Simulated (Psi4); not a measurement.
C2H4N (SMILES C1C[N]1), doublet, at a GFN2-xTB geometry; CAM-B3LYP/def2-SVP run with Psi4.

The Psi4 input:
```
memory 2 GB

molecule mol {
0 2
  C    -0.000278   -0.322726    0.739550
  N     0.022223    0.880287   -0.002247
  C    -0.016102   -0.326097   -0.737894
  H    -0.906945   -0.541434    1.294288
  H    -0.934432   -0.547290   -1.272082
  H     0.905790   -0.587246    1.274978
  H     0.878303   -0.593103   -1.291393
}

set basis def2-svp
set reference uks
set scf_type pk
set puream true
set d_convergence 1e-8
set dft_radial_points 99
set dft_spherical_points 590

energy('cam-b3lyp')
print_variables()
```

What the program printed (banner, timings and long lists left out):

```
   => Loading Basis Set <=

    Name: DEF2-SVP
    Role: ORBITAL
    Keyword: BASIS

         ---------------------------------------------------------
                                   SCF
               by Justin Turney, Rob Parrish, Andy Simmonett
                          and Daniel G. A. Smith
                              UKS Reference
         ---------------------------------------------------------

  ==> Geometry <==

    Molecular point group: c1
    Full point group: C1

    Geometry (in Angstrom), charge = 0, multiplicity = 2:

       Center              X                  Y                   Z               Mass
    ------------   -----------------  -----------------  -----------------  -----------------
         C           -0.001631607985    -0.376349242483     0.739686949643    12.000000000000
         N            0.020869392015     0.826663757517    -0.002110050357    14.003074004430
         C           -0.017455607985    -0.379720242483    -0.737757050357    12.000000000000
         H           -0.908298607985    -0.595057242483     1.294424949643     1.007825032230
         H           -0.935785607985    -0.600913242483    -1.271945050357     1.007825032230
         H            0.904436392015    -0.640869242483     1.275114949643     1.007825032230
         H            0.876949392015    -0.646726242483    -1.291256050357     1.007825032230

  Running in c1 symmetry.

  Rotational constants: A =      0.94299  B =      0.73131  C =      0.49148 [cm^-1]
  Rotational constants: A =  28270.03782  B =  21923.98715  C =  14734.15214 [MHz]
  Nuclear repulsion =   70.008085767979281

  Charge       = 0
  Multiplicity = 2
  Electrons    = 23
  Nalpha       = 12
  Nbeta        = 11

  ==> Algorithm <==

  SCF Algorithm Type is PK.
  DIIS enabled.
  MOM disabled.
  Fractional occupation disabled.
  Guess Type is SAD.
  Energy threshold   = 1.00e-06
  Density threshold  = 1.00e-08
  Integral threshold = 1.00e-12

  ==> Primary Basis <==

  Basis Set: DEF2-SVP
    Blend: DEF2-SVP
    Number of shells: 30
    Number of basis functions: 62
    Number of Cartesian functions: 65
    Spherical Harmonics?: true
    Max angular momentum: 2

  ==> DFT Potential <==

   => LibXC <=

    Version 7.1.2
    S. Lehtola, C. Steigemann, M. J. T. Oliveira, and M. A. L. Marques,  SoftwareX 7, 1–5 (2018) (10.1016/j.softx.2017.11.002)

   => Composite Functional: CAM-B3LYP <=

    CAM-B3LYP Hyb-GGA Exchange-Correlation Functional

[...]
      Nbeta    =   11.0000001147 ; deviation = 1.147e-07
      Ntotal   =   23.0000002142 ; deviation = 2.142e-07

   @Spin Contamination Metric:   3.819070746E-03
   @S^2 Expected:                7.500000000E-01
   @S^2 Observed:                7.538190707E-01
   @S   Expected:                5.000000000E-01
   @S   Observed:                5.000000000E-01

    Orbital Energies [Eh]
    ---------------------

    Alpha Occupied:

[...]
    Alpha Virtual:

[...]
    Beta Occupied:

[...]
    Beta Virtual:

[...]
    Final Occupation by Irrep:
              A
    DOCC [    11 ]
    SOCC [     1 ]
    NA   [    12 ]
    NB   [    11 ]

  @UKS Final Energy:  -133.09102775103267

   => Energetics <=

    Nuclear Repulsion Energy =             70.0080857679792814
    One-Electron Energy =                -316.9527142197871399
    Two-Electron Energy =                 127.7095870542189573
    DFT Exchange-Correlation Energy =     -13.8559863534437753
    Empirical Dispersion Energy =           0.0000000000000000
    VV10 Nonlocal Energy =                  0.0000000000000000
    Total Energy =                       -133.0910277510326694

  UHF NO Occupations:
  HONO-2 :   10  A 1.9995455
  HONO-1 :   11  A 1.9992191
  HONO-0 :   12  A 1.0000000
  LUNO+0 :   13  A 0.0007809
  LUNO+1 :   14  A 0.0004545
  LUNO+2 :   15  A 0.0004366
  LUNO+3 :   16  A 0.0000962

Computation Completed

Properties will be evaluated at   0.000000,   0.000000,   0.000000 [a0]

Properties computed using the SCF density matrix

 Multipole Moments:

 ------------------------------------------------------------------------------------
     Multipole            Electronic (a.u.)      Nuclear  (a.u.)        Total (a.u.)
 ------------------------------------------------------------------------------------

 L = 1.  Multiply by 2.5417464519 to convert [e a0] to [Debye]
 Dipole X            :          0.0396971           -0.0588385           -0.0191413
 Dipole Y            :          1.5724589           -2.3306684           -0.7582094
 Dipole Z            :         -0.0040137            0.0059486            0.0019349
 Magnitude           :                                                    0.7584535

 ------------------------------------------------------------------------------------

  Variable Map:
  ----------------------------------------------------------------------------
[...]
  Array Variable Map:
  ----------------------------------------------------------------------------
[...]
[...]
```
